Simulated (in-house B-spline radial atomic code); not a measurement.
The outermost shell (largest non-relativistic mean radius) with and without relativity; Dirac values are averaged over j. Computed with an all-electron radial atomic-structure program (B-spline basis): non-relativistic Hartree-Fock and Dirac-Hartree-Fock, averages of the configuration (point nuclei without relativity, finite nuclei with it).

| ion | configuration | outermost shell | radius non-relativistic (bohr) | radius Dirac (bohr) | radius change (%) | level non-relativistic (eV) | level Dirac (eV) | spin-orbit splitting (eV) |
| --- | --- | --- | --- | --- | --- | --- | --- | --- |
| He | 1s2 | 1s | 0.92727 | 0.92722 | -0.0054038 | -24.979 | -24.98 | - |
| Ne | [He] 2s2 2p6 | 2p | 0.96527 | 0.96514 | -0.013322 | -23.141 | -23.124 | 0.12414 |
| Ar | [Ne] 3s2 3p6 | 3p | 1.663 | 1.6621 | -0.049254 | -16.082 | -16.064 | 0.20594 |
| Kr | [Ar] 3d10 4s2 4p6 | 4p | 1.9516 | 1.944 | -0.39106 | -14.264 | -14.243 | 0.73927 |
| Xe | [Kr] 4d10 5s2 5p6 | ? | ? | ? | ? | ? | ? | ? |
| Rn | [Xe] 4f14 5d10 6s2 6p6 | ? | ? | ? | ? | ? | ? | ? |
| Og | [Rn] 5f14 6d10 7s2 7p6 | 7p | 2.8203 | 2.6692 | -5.36 | -10.731 | -12.252 | 11.804 |

Task: Fill in the row of Xe.

Result: outermost shell: 5p; radius non-relativistic (bohr): 2.338; radius Dirac (bohr): 2.3148; radius change (%): -0.99172; level non-relativistic (eV): -12.444; level Dirac (eV): -12.446; spin-orbit splitting (eV): 1.4359.

Task: Fill in the row of Rn.

Result: outermost shell: 6p; radius non-relativistic (bohr): 2.5434; radius Dirac (bohr): 2.4688; radius change (%): -2.934; level non-relativistic (eV): -11.647; level Dirac (eV): -11.868; spin-orbit splitting (eV): 4.2546.

Run times: 14 timed runs behind this took 0.02 to 3.4 s of wall time each (median 0.25 s), on one thread (processor not recorded).
